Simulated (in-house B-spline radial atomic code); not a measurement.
Configurations of the uranium ion U⁸⁺, with energies counted from [Xe] 4f14 5d10 6s2 6p4. Computed with a B-spline radial code for spherical atoms: Dirac-Hartree-Fock, average of configuration, Fermi nucleus of rms radius 5.8571 fm. Energies include first-order Breit, QED and recoil terms.

Occupations are held fixed; configurations that lie above the ionisation limit could autoionise.

| configuration | E - E(ref) (eV) | highest orbital | its <r> (bohr) |
| --- | --- | --- | --- |
| [Xe] 4f14 5d10 6s1 6p4 6f1 | 95.764 | 6f7/2 | 2.706 |
| [Xe] 4f14 5d10 6s2 6p3 10g1 | 108.39 | 10g7/2 | 14.56 |
| [Xe] 4f14 5d10 6s1 6p4 9d1 | 127.04 | 9d5/2 | 7.321 |
| [Xe] 4f14 5d10 6s1 6p4 7g1 | 127.18 | 7g7/2 | 6.34 |
| [Xe] 4f14 5d9 6s2 6p4 10g1 | 204.05 | 10g7/2 | 14.42 |
| [Xe] 4f13 5d10 6s2 6p4 8d1 | 472.02 | 8d5/2 | 5.175 |
| [Xe] 4f13 5d10 6s2 6p4 10d1 | 487.58 | 10d5/2 | 9.684 |
| [Xe] 4f13 5d10 6s2 6p4 9g1 | 491.5 | 9g7/2 | 11.35 |
| [Kr] 4d9 4f14 5s2 5p6 5d10 6s2 6p4 9f1 | 861.35 | 9f7/2 | 8.717 |

Task: Order these further configurations by energy, lowest first.
A. [Xe] 4f14 5d10 6s1 6p4 7d1
B. [Xe] 4f14 5d10 5f1 6s1 6p4
C. [Xe] 4f14 5d10 6s2 6p3 9g1
D. [Xe] 4f13 5d10 6s2 6p4 6d1
E. [Xe] 4f13 5d10 6s2 6p4 7g1

Result: B (44.077 eV), A (101.07 eV), C (105.6 eV), D (418.16 eV), E (481.7 eV).

Task: How far above the reference does [Kr] 4d9 4f14 5s2 5p6 5d10 6s2 6p4 6g1 lie?

Result: 847.79 eV; its least bound orbital is 6g7/2 with <r> = 4.223 bohr.

Task: How far above the reference does [Xe] 4f14 5d10 6s2 6p3 6f1 lie?

Result: 64.707 eV; its least bound orbital is 6f7/2 with <r> = 2.723 bohr.

Task: How far above the reference does [Xe] 4f13 5d10 6s2 6p4 10g1 lie?

Result: 494.34 eV; its least bound orbital is 10g7/2 with <r> = 14.4 bohr.

Run times: 19 timed runs behind this took 1.5 to 2.3 s of wall time each (median 1.8 s), on one thread (processor not recorded).
